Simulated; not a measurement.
**Nudged elastic band run: CH2BFOS**

Input file:

```yaml
crystal:
  periodic: [false, false, false]
  atoms:
    - { symbol: O, position_ang: [0.012932, -1.590206, 0.456368] }
    - { symbol: C, position_ang: [-0.020871, -0.405398, 0.248679] }
    - { symbol: S, position_ang: [-0.382306, 0.823651, 1.503973] }
    - { symbol: B, position_ang: [0.25289, 0.264638, -1.190612] }
    - { symbol: F, position_ang: [0.525013, -0.542014, -2.182887] }
    - { symbol: H, position_ang: [-0.543438, -0.074711, 2.502067] }
    - { symbol: H, position_ang: [0.217079, 1.455941, -1.383187] }
basis:
  gaussian: { orbitals: def2-SVP }
hamiltonian:
  xc: pbe0
  dispersion: d4
neb:
  order_check: false
  images: 7
  f_tol: 0.03
  max_iterations: 21
  final_atoms:
    - { symbol: O, position_ang: [-0.03167186, -1.95863236, 0.19416694] }
    - { symbol: C, position_ang: [-0.05589607, -0.76133047, 0.30653867] }
    - { symbol: S, position_ang: [-0.35956316, 0.01671912, 1.89855503] }
    - { symbol: B, position_ang: [0.19507717, 0.23137538, -0.93779417] }
    - { symbol: F, position_ang: [0.64449751, -0.30315802, -2.04169624] }
    - { symbol: H, position_ang: [-0.32504065, 1.28408822, 1.43369581] }
    - { symbol: H, position_ang: [-0.00610395, 1.42283913, -0.89906503] }
  initial_path:
    images:
      - { positions_ang: [[0.012932, -1.590206, 0.456368], [-0.020871, -0.405398, 0.248679], [-0.382306, 0.823651, 1.503973], [0.25289, 0.264638, -1.190612], [0.525013, -0.542014, -2.182887], [-0.543438, -0.074711, 2.502067], [0.217079, 1.455941, -1.383187]] }
      - { positions_ang: [[0.01732502, -1.57691406, 0.46105324], [-0.02614164, -0.37616621, 0.24775659], [-0.38986155, 0.82827008, 1.52158014], [0.26466664, 0.26718891, -1.18682613], [0.52157332, -0.56646, -2.21153741], [-0.54445632, -0.09506776, 2.50376897], [0.21819354, 1.45105004, -1.3813944]] }
      - { positions_ang: [[0.02171805, -1.56362213, 0.46573847], [-0.03141228, -0.34693442, 0.24683419], [-0.39741711, 0.83288915, 1.53918728], [0.27644327, 0.26973981, -1.18304027], [0.51813363, -0.59090599, -2.24018782], [-0.54547464, -0.11542451, 2.50547095], [0.21930807, 1.44615909, -1.3796018]] }
      - { positions_ang: [[0.02611107, -1.55033019, 0.47042371], [-0.03668293, -0.31770263, 0.24591178], [-0.40497266, 0.83750823, 1.55679443], [0.28821991, 0.27229072, -1.1792544], [0.51469395, -0.61535199, -2.26883823], [-0.54649295, -0.13578127, 2.50717292], [0.22042261, 1.44126813, -1.3778092]] }
      - { positions_ang: [[0.0305041, -1.53703826, 0.47510894], [-0.04195357, -0.28847084, 0.24498938], [-0.41252821, 0.8421273, 1.57440157], [0.29999655, 0.27484162, -1.17546854], [0.51125426, -0.63979799, -2.29748864], [-0.54751127, -0.15613802, 2.50887489], [0.22153715, 1.43637718, -1.3760166]] }
      - { positions_ang: [[0.01496011, -1.64243678, 0.40487344], [-0.04543919, -0.40668574, 0.2603767], [-0.39928695, 0.63577526, 1.65543993], [0.2737667, 0.26397506, -1.11604995], [0.54456508, -0.555638, -2.23354054], [-0.49189362, 0.20391854, 2.24008012], [0.16462687, 1.43299267, -1.25677871]] }
      - { positions_ang: [[-0.00058388, -1.74783531, 0.33463794], [-0.04892482, -0.52490065, 0.27576402], [-0.38604569, 0.42942321, 1.7364783], [0.24753686, 0.2531085, -1.05663135], [0.57787589, -0.47147801, -2.16959244], [-0.43627596, 0.5639751, 1.97128535], [0.1077166, 1.42960816, -1.13754082]] }
      - { positions_ang: [[-0.01612787, -1.85323383, 0.26440244], [-0.05241044, -0.64311556, 0.29115134], [-0.37280442, 0.22307117, 1.81751666], [0.22130702, 0.24224194, -0.99721276], [0.6111867, -0.38731801, -2.10564434], [-0.38065831, 0.92403166, 1.70249058], [0.05080633, 1.42622365, -1.01830292]] }
      - { positions_ang: [[-0.03167186, -1.95863236, 0.19416694], [-0.05589607, -0.76133047, 0.30653867], [-0.35956316, 0.01671912, 1.89855503], [0.19507717, 0.23137538, -0.93779417], [0.64449751, -0.30315802, -2.04169624], [-0.32504065, 1.28408822, 1.43369581], [-0.00610395, 1.42283913, -0.89906503]] }
```

Command:

```bash
$ dft run input.yaml --threads 1 --pin off --max-ram 2048MiB --backend cpu --events-out ev --progress --plain --runs-dir out
```

Output, in part (warnings, iteration lines):

```
NEB end point (image 0): max|allowed force component| = 2.806e-3 eV/Å (the criterion of neb.relax_end_points is 1.000e-2)
NEB end point (image 8): max|allowed force component| = 6.280e-3 eV/Å (the criterion of neb.relax_end_points is 1.000e-2)
NEB iter   1: max|band force component| = 1.341e3 eV/Å  barrier→ = 234.8443 eV  barrier← = 234.7497 eV  Δτ_max = 0.2000 Å  (254 SCF iters)
NEB iter   2: max|band force component| = 3.154e2 eV/Å  barrier→ = 74.8185 eV  barrier← = 74.7238 eV  Δτ_max = 0.2000 Å  (243 SCF iters)
NEB iter   3: max|band force component| = 2.095e2 eV/Å  barrier→ = 53.2878 eV  barrier← = 53.1931 eV  Δτ_max = 0.2000 Å  (245 SCF iters)
NEB iter   4: max|band force component| = 8.739e1 eV/Å  barrier→ = 23.2821 eV  barrier← = 23.1874 eV  Δτ_max = 0.1986 Å  (255 SCF iters)
NEB iter   5: max|band force component| = 4.474e1 eV/Å  barrier→ = 11.8590 eV  barrier← = 11.7643 eV  Δτ_max = 0.1981 Å  (239 SCF iters)
NEB iter   6: max|band force component| = 2.374e1 eV/Å  barrier→ = 5.9793 eV  barrier← = 5.8846 eV  Δτ_max = 0.2000 Å  (236 SCF iters)
NEB iter   7: max|band force component| = 1.263e1 eV/Å  barrier→ = 3.1650 eV  barrier← = 3.0703 eV  Δτ_max = 0.2000 Å  (244 SCF iters)
NEB iter   8: max|band force component| = 6.405e0 eV/Å  barrier→ = 2.6774 eV  barrier← = 2.5827 eV  Δτ_max = 0.2000 Å  (243 SCF iters)
NEB iter   9: max|band force component| = 4.407e0 eV/Å  barrier→ = 2.1059 eV  barrier← = 2.0113 eV  Δτ_max = 0.1908 Å  (246 SCF iters)
NEB iter  10: max|band force component| = 2.527e0 eV/Å  barrier→ = 1.5716 eV  barrier← = 1.4769 eV  Δτ_max = 0.2000 Å  (245 SCF iters)
NEB iter  11: max|band force component| = 1.591e0 eV/Å  barrier→ = 1.0673 eV  barrier← = 0.9726 eV  Δτ_max = 0.2000 Å  (239 SCF iters)
NEB iter  12: max|band force component| = 1.468e0 eV/Å  barrier→ = 0.7704 eV  barrier← = 0.6757 eV  Δτ_max = 0.1018 Å  (227 SCF iters)
NEB iter  13: max|band force component| = 1.239e0 eV/Å  barrier→ = 0.6247 eV  barrier← = 0.5301 eV  Δτ_max = 0.1016 Å  (232 SCF iters)
NEB iter  14: max|band force component| = 9.151e-1 eV/Å  barrier→ = 0.5445 eV  barrier← = 0.4498 eV  Δτ_max = 0.0804 Å  (228 SCF iters)
NEB iter  15: max|band force component| = 3.233e-1 eV/Å  barrier→ = 0.5362 eV  barrier← = 0.4415 eV  CI = image 4  Δτ_max = 0.0924 Å  (227 SCF iters)
NEB iter  16: max|band force component| = 2.463e-1 eV/Å  barrier→ = 0.5396 eV  barrier← = 0.4449 eV  CI = image 4  Δτ_max = 0.0257 Å  (226 SCF iters)
NEB iter  17: max|band force component| = 1.182e-1 eV/Å  barrier→ = 0.5375 eV  barrier← = 0.4428 eV  CI = image 4  Δτ_max = 0.0469 Å  (223 SCF iters)
NEB iter  18: max|band force component| = 8.750e-2 eV/Å  barrier→ = 0.5347 eV  barrier← = 0.4400 eV  CI = image 4  Δτ_max = 0.1005 Å  (230 SCF iters)
NEB iter  19: max|band force component| = 1.386e-1 eV/Å  barrier→ = 0.5275 eV  barrier← = 0.4328 eV  CI = image 4  Δτ_max = 0.0500 Å  (227 SCF iters)
NEB iter  20: max|band force component| = 1.216e-1 eV/Å  barrier→ = 0.5210 eV  barrier← = 0.4263 eV  CI = image 4  Δτ_max = 0.0500 Å  (231 SCF iters)
NEB iter  21: max|band force component| = 1.190e-1 eV/Å  barrier→ = 0.5143 eV  barrier← = 0.4197 eV  CI = image 4  Δτ_max = 0.0250 Å  (231 SCF iters)
Error: NEB band did not converge after 21 iterations: max|band force component| = 1.19e-1 eV/Å (threshold 3.0e-2); raise `neb.max_iterations` in a new run, which can start from the last band evaluated (`neb.initial_path`, with `crystal.atoms` and `neb.final_atoms` set to its first and last images), …
```

It did not converge within its limit. The band didn't meet its force threshold, so its energies are provisional: the largest band force was still 0.12 eV/Å, and over the last iterations the top moved between 0.51 and 0.53 eV.

Final band (atoms are numbered from 1 in the order of the input):

| image | path coordinate (Å) | energy (kcal/mol) | dihedral O1–C2–S3–H6 (°) |
| --- | --- | --- | --- |
| 0 | 0.00 | 0.0 | 0 |
| 1 | 0.53 | 0.1 | 5 |
| 2 | 1.06 | 1.9 | 23 |
| 3 | 1.59 | 7.9 | 57 |
| 4 | 2.11 | 11.9 | 95 |
| 5 | 2.62 | 8.6 | 132 |
| 6 | 3.12 | 3.9 | 163 |
| 7 | 3.63 | 2.2 | -175 |
| 8 | 4.13 | 2.2 | -178 |

Run time: 9.7 min on 1 CPU thread of a shared host.
